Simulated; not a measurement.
Reaction (formal exchange of groups at the Si–C bond): `N=C[SiH](O)Br` + `[AlH2][O]C=S` → `O[SiH](Br)[O][AlH2]` + `N=CC=S`

Computed with an electronic-structure code on PBE0-D4/def2-TZVP structures; ΔE is electronic, products minus reactants. CCSD(T)/CBS is the MP2 limit (def2-TZVPP, def2-QZVPP) plus CCSD(T) − MP2 in def2-TZVPP, frozen cores. DFT in def2-TZVPP. For Br outer-core shells are correlated without core-valence functions, which leaves a few kJ/mol of doubt a bond. Scalar relativity is left out up to krypton. Each species was taken in one conformer, which may not be the lowest.

| level | ΔE (kJ/mol) | difference from CCSD(T)/CBS |
| --- | --- | --- |
| PBE-D4 | -143.6 | 29.0 |
| r2SCAN-D4 | -158.7 | 13.9 |
| ωB97M-V | -162.2 | 10.4 |
| PBE0 | -153.2 | 19.4 |
| HF/def2-TZVPP | -174.9 | -2.3 |
| SCS-MP2/def2-TZVPP | -176.3 | -3.7 |
| CCSD/def2-TZVPP | -173.4 | -0.8 |
| HF/CBS(def2) | -175.8 | -3.2 |
| MP2/CBS(def2) | -177.6 | -5.0 |
| CCSD/CBS(def2) | -174.2 | -1.6 |
| CCSD(T)/CBS | -172.6 | 0 |

Largest T1 diagnostic among the species: 0.018.

From PBE to PBE0 (25 % exact exchange), in def2-TZVPP and without D4, ΔE moves by −10.4 kJ/mol.

CCSD(T)/CBS has its own doubt, a few kJ/mol and more with outer-core shells, so smaller differences from it don't rank the levels.

Wall-clock times of runs on species here (7 to 9 atoms): PBE-D4/def2-TZVPP single point (4 runs), 0.95 to 2.8 s each; CCSD(T)/def2-TZVPP single point (4 runs), 13 s to 3.4 min each. They ran on 2 to 4 threads of various AMD EPYC, Arm Neoverse and Intel Xeon processors. The hosts were shared with other jobs. The program was a development build.
